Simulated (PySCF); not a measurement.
A survey of 29Si NMR shifts

PySCF 2.14 calculation with NMR shieldings at PBE0/pcSseg-1/GIAO and structure optimised with GFN2-xTB; isolated molecule, relativity neglected, averaged over atoms made equivalent by symmetry, fast rotation or ring inversion, one computed conformer.

Shieldings were converted by a linear fit to measured shifts: 29Si (scatter 8.9 ppm rms, 25.8 ppm with the 6 outliers that the fit left out vs TMS, solution or neat liquid). Occasional misses reach two or three times the rms, and more in compound classes unlike the fitted ones.

**Question.** Give the 29Si shifts of `N#CC[Si@@H]([SiH3])[SiH2]Cl`, `O=CO[C@@H]1C[SiH2]O[Si@@H]1Cl`, `C#C[SiH2][Si@H]1C[C@@H](F)C1`, `C=CC[Si@H](S)N([SiH3])[SiH3]`, `C[C@H]1[SiH2]C=C1C#CC(F)F`, `C=C(S[SiH3])[Si@H](C)[SiH2]N`, `C[SiH2][Si@H]([SiH2]F)[SiH2]C=O`, `C[C@]([SiH3])(C(=S)CF)C1CC1`.

**Answer.** 
```tsv
compound	environment	δ (ppm)
[N:1]#[C:2][CH2:3][Si@@H:4]([SiH3:5])[SiH2:6][Cl:7]	Si6: silicon bonded to Cl, Si, 2 H	-31.2
[N:1]#[C:2][CH2:3][Si@@H:4]([SiH3:5])[SiH2:6][Cl:7]	Si4: silicon bonded to C, 2 Si, H	-66.9
[N:1]#[C:2][CH2:3][Si@@H:4]([SiH3:5])[SiH2:6][Cl:7]	Si5: silicon bonded to Si, 3 H	-101.9
[O:1]=[CH:2][O:3][C@@H:4]1[CH2:5][SiH2:6][O:7][Si@@H:8]1[Cl:9]	Si6: silicon bonded to C, O, 2 H, in a 5-membered ring	-22.8
[O:1]=[CH:2][O:3][C@@H:4]1[CH2:5][SiH2:6][O:7][Si@@H:8]1[Cl:9]	Si8: silicon bonded to C, Cl, O, H, in a 5-membered ring	-25.1
[CH:1]#[C:2][SiH2:3][Si@H:4]1[CH2:5][C@@H:6]([F:7])[CH2:8]1	Si4: silicon bonded to 2 C, Si, H, in a 4-membered ring	-61.7
[CH:1]#[C:2][SiH2:3][Si@H:4]1[CH2:5][C@@H:6]([F:7])[CH2:8]1	Si3: silicon bonded to C, Si, 2 H	-87.4
[CH2:1]=[CH:2][CH2:3][Si@H:4]([SH:5])[N:6]([SiH3:7])[SiH3:8]	Si4: silicon bonded to C, N, S, H	-14.8
[CH2:1]=[CH:2][CH2:3][Si@H:4]([SH:5])[N:6]([SiH3:7])[SiH3:8]	Si7/8: silicon bonded to N, 3 H (×2)	-48.9
C[C@H]1[SiH2]C=C1C#CC(F)F	silicon bonded to 2 C, 2 H, in a 4-membered ring	-38.4
[CH2:1]=[C:2]([S:3][SiH3:4])[Si@H:5]([CH3:6])[SiH2:7][NH2:8]	Si5: silicon bonded to 2 C, Si, H	-44.0
[CH2:1]=[C:2]([S:3][SiH3:4])[Si@H:5]([CH3:6])[SiH2:7][NH2:8]	Si7: silicon bonded to N, Si, 2 H	-48.1
[CH2:1]=[C:2]([S:3][SiH3:4])[Si@H:5]([CH3:6])[SiH2:7][NH2:8]	Si4: silicon bonded to S, 3 H	-61.6
[CH3:1][SiH2:2][Si@H:3]([SiH2:4][F:5])[SiH2:6][CH:7]=[O:8]	Si4: silicon bonded to F, Si, 2 H	-10.3
[CH3:1][SiH2:2][Si@H:3]([SiH2:4][F:5])[SiH2:6][CH:7]=[O:8]	Si6: silicon bonded to C, Si, 2 H	-59.5
[CH3:1][SiH2:2][Si@H:3]([SiH2:4][F:5])[SiH2:6][CH:7]=[O:8]	Si2: silicon bonded to C, Si, 2 H	-64.8
[CH3:1][SiH2:2][Si@H:3]([SiH2:4][F:5])[SiH2:6][CH:7]=[O:8]	Si3: silicon bonded to 3 Si, H	-139.4
C[C@]([SiH3])(C(=S)CF)C1CC1	silicon bonded to C, 3 H	-30.6
```

**Question.** Order these by 29Si shift, lowest first.
A. CS/C(=C/C1CCC1)[SiH2]F
B. C=CC[C@](C)([SiH3])C(=S)CF
C. C=C(C)[C@@](C)([SiH3])C(=S)CF

**Answer.** C (-39.9 ppm, silicon bonded to C, 3 H), B (-31.6 ppm, silicon bonded to C, 3 H), A (-13.7 ppm, silicon bonded to C, F, 2 H).

Timing: 11 timed runs behind this (PBE0/pcSseg-1 NMR shielding; inputs of 15 to 23 atoms) took 44 s to 1.8 min of wall time each (median 78 s), on one thread of various Arm Neoverse and Intel Xeon processors. The hosts were shared with other jobs.
